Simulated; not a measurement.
Molecule: phenylboronic acid, C$_{6}$H$_{7}$BO$_{2}$, charge 0, multiplicity 1. 
Coordinates optimised at B3LYP-D3(BJ)/def2-TZVP:
```xyz
16

O     -2.2059     1.5066    -0.0822
B     -1.7240     0.2285    -0.0672
O     -2.6412    -0.7919    -0.1002
C     -0.1755     0.0127    -0.0108
C      0.6806     1.1115     0.1372
C      2.0578     0.9483     0.1957
C      2.6120    -0.3238     0.1033
C      1.7834    -1.4295    -0.0479
C      0.4068    -1.2566    -0.1029
H     -3.1686     1.5356    -0.1070
H     -2.2600    -1.6728    -0.0599
H      0.2519     2.1027     0.2071
H      2.7010     1.8113     0.3123
H      3.6860    -0.4534     0.1478
H      2.2099    -2.4216    -0.1236
H     -0.2147    -2.1375    -0.2295
```
Charge 0, spin multiplicity 1.

Dipole moments at this geometry, in debye (magnitudes).

| level | program | dipole (D) |
|---|---|---|
| SVWN5/def2-TZVPD | unnamed code | 1.22 |
| PBE/def2-TZVPD | unnamed code | 1.18 |
| revPBE/def2-TZVPD | unnamed code | 1.17 |
| CAM-B3LYP/def2-TZVPD | unnamed code | 1.30 |
| CCSD(T)/aug-cc-pVDZ | unnamed code | (withheld) |

**Question.** What belongs in the gaps?

**Answer.** 
- CCSD(T)/aug-cc-pVDZ, dipole (D): 1.24
